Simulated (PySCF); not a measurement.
# Quadrupole couplings in `[SiH](C[Te]C)(O)O`, C$_{2}$H$_{8}$O$_{2}$SiTe

Mapped SMILES: `[CH3:1][Te:2][CH2:3][SiH:4]([OH:5])[OH:6]`; H(Xn) means a hydrogen on atom n.

Calculated values (PySCF integrals, density fitting): field gradients with picture change, PBE0/pcJ-1 (dyall-v2z on Te, pcJ-1 with s functions decontracted on Si), 2c X2C, spin–orbit coupling included (SNSO), no solvent, Gaussian nuclear model, structure from PBE0-D3(BJ)/def2-SVP.

Quadrupole moments (barn): 17O -0.02558.

(1) Give Vzz, the asymmetry η and eQq/h.

(2) What do the heavy atoms' gradients become without picture change, and without relativity?

Results:

(1) 
```
nucleus  atoms  Vzz (au)     η  eQq/h (MHz)
    17O  O5/O6     1.463  0.55        -8.80
```

(2) 
| atoms | with picture change | without | non-relativistic |
| --- | --- | --- | --- |
| Te2 | -10.595 | -11.500 | -9.026 |

Vzz in au. Without picture change the untransformed operator acts on decoupled orbitals, whose amplitude near the nucleus is too large.

Time and hardware: of two timed runs behind this (inputs of 14 atoms), the shorter needed 78 s of wall time and the longer 4.4 min, on one thread of AMD EPYC 9R14. The hosts were shared, so the times are rough.
